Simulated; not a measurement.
Results of a calculation; reference values are marked as such.
Ts, configuration [Rn] 5f14 6d10 7s2 7p4.75 7d0.25 (fractional occupations, a model configuration). Code: a radial shooting solver on a logarithmic mesh with Libxc functionals. Model: Dirac Kohn-Sham, PBE, spin-unpolarised, spherical densities, point nucleus; open shells fill j = l - 1/2 first.

Normalised radial functions P(r) = r R(r) (large component), r in bohr:

r,6d3/2,7p3/2,7d3/2
0.0005208,0.0000,0.0004,0.0000
0.0007585,0.0001,0.0008,0.0000
0.001105,0.0002,0.0015,0.0000
0.001609,0.0004,0.0028,0.0000
0.002343,0.0009,0.0053,0.0000
0.00344,0.0019,0.0100,0.0001
0.005011,0.0043,0.0178,0.0001
0.007298,0.0098,0.0304,0.0003
0.01063,0.0221,0.0483,0.0006
0.01548,0.0480,0.0682,0.0014
0.02273,0.0993,0.0788,0.0028
0.0331,0.1797,0.0574,0.0051
0.04821,0.2650,-0.0115,0.0076
0.07021,0.2632,-0.0928,0.0075
0.1023,0.0501,-0.0782,0.0014
0.1501,-0.3014,0.0761,-0.0086
0.2187,-0.3027,0.1275,-0.0086
0.3185,0.2539,-0.0956,0.0074
0.4638,0.5242,-0.1708,0.0146
0.681,-0.1976,0.1702,-0.0070
0.9918,-0.9569,0.2708,-0.0260
1.445,-0.8915,-0.1607,-0.0118
2.104,-0.4095,-0.5824,0.0253
3.064,-0.0991,-0.6051,0.0636
4.499,-0.0106,-0.3510,0.0958
6.552,-0.0004,-0.1195,0.1229
9.543,0.0000,-0.0205,0.1516
13.9,0.0000,-0.0015,0.2079
20.24,0.0000,0.0000,0.2430
29.72,0.0000,0.0000,0.1260
43.28,0.0000,0.0000,0.0250
63.04,0.0000,0.0000,0.0015

6d3/2: eigenvalue -34.705 eV, 3 radial nodes at r = 0.108, 0.275, 0.630 bohr, <r> = 1.31 bohr, 90 % of the charge inside 1.91 bohr. 7p3/2: eigenvalue -5.662 eV, 5 radial nodes at r = 0.0459, 0.127, 0.279, 0.576, 1.29 bohr, <r> = 3.12 bohr, 90 % of the charge inside 4.67 bohr. 7d3/2: eigenvalue -0.275 eV, 4 radial nodes at r = 0.108, 0.273, 0.620, 1.65 bohr, <r> = 19.0 bohr, 90 % of the charge inside 28.2 bohr.

Empty levels of this run are not shown, since the potential may be unsettled where no density lies.

The calculation behind this took 0.43 s of wall time on one thread (processor not recorded).
